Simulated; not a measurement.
C2H4OZn can be A, `O=C[CH2][ZnH]`, or B, `C1[CH2][Zn][O]1`.

Calculated with an electronic-structure code (gas phase, PBE0-D4/def2-TZVP geometries, no zero-point term in ΔE). CCSD(T)/CBS adds triple-zeta CCSD(T) − MP2 to the extrapolated MP2 energy (def2 sets, frozen cores). Functionals use def2-TZVPP. B3LYP here is the variant with VWN-RPA as its local correlation; programs differ in this. Scalar relativity is left out up to krypton. Each species was taken in one conformer, which may not be the lowest.

Which is lower in electronic energy at CCSD(T)/CBS, and by how much? (Best estimate.)

The program gave: A, by 22.7 kcal/mol.

Give E(B) − E(A) in kcal/mol with ωB97M-V, B3LYP, PBE-D4, HF/def2-TZVPP, r2SCAN-D4, B3LYP-D4, MP2/def2-TZVPP. (An estimate is asked.)

Computed: ωB97M-V 28.1, B3LYP 28.2, PBE-D4 24.7, HF/def2-TZVPP 36.1, r2SCAN-D4 26.0, B3LYP-D4 27.9, MP2/def2-TZVPP 23.7. None reverses the order clearly.

Largest T1 diagnostic: 0.020.

In def2-TZVPP, CCSD(T) changes the Hartree–Fock value by −11.9 kcal/mol (the triples alone add −1.8 kcal/mol) and MP2 by −12.4 kcal/mol. From PBE to PBE0 (25 % exact exchange), in def2-TZVPP and without D4, E(B) − E(A) moves by +1.1 kcal/mol.

Wall times of runs on species here (8 atoms): PBE-D4/def2-TZVPP single point (2 runs), 1.1 to 3.5 s each on 2 to 4 threads; PBE0-D4/def2-TZVP vibrational analysis, 2.6 min on 2 threads. They ran on AMD EPYC 9R45 or Intel Xeon Platinum 8375C. The hosts were shared, so the times are rough. The program was a development build.
